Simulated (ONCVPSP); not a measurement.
**Pseudopotential generation for holmium (Ho): ONCV, PBE, scalar-relativistic.**

ONCVPSP 4.0.1 input, shortened (lines: element, Z, core and valence counts, functional; n l f; lmax; l rc ep ncon nbas qcut; lloc lpopt rc5 dvloc0; l nproj debl; icmod fcfact rcfact), PBE, scalar-relativistic:

```
  Ho 67.00    8    5        4      upf
    1    0    2.00
    2    0    2.00
    2    1    6.00
    3    0    2.00
    3    1    6.00
    3    2   10.00
    4    0    2.00
    4    1    6.00
    4    2   10.00
    4    3   11.00
    5    0    2.00
    5    1    6.00
    6    0    2.00
    3
    0    1.75    0.00    4    7    8.80
    1    2.00    0.00    3    6    7.80
    2    0.65    0.00    3    6   13.80
    3    0.65    0.00    3    8   31.20
    3    5    0.65    0.00
    0    2    1.90
    1    2    2.70
    2    2    2.70
    3    0    2.40
    2    0.60    0.65
```

All-electron outer shells of the reference configuration (PBE, scalar-relativistic, ld1.x):

```tsv
shell	level (eV)	outermost node (bohr)	outermost maximum (bohr)
4d	-159.15	0.25	0.53
5s	-50.38	0.61	1.14
5p	-25.87	0.66	1.29
6s	-3.79	1.55	3.43
4f	-3.14	–	0.53
```

**Question.** Does this generation succeed?

**Answer.** No. ONCVPSP 4.0.1 stopped with "ERROR pspot: first pseudo wave function has node, program will stop": the optimised pseudo-wave of the first projector has a node, so the radial equation cannot be inverted for a potential. It happened in the s channel.

Run time: the ONCVPSP run behind this lasted 0.18 s of wall time on one thread (processor not recorded).
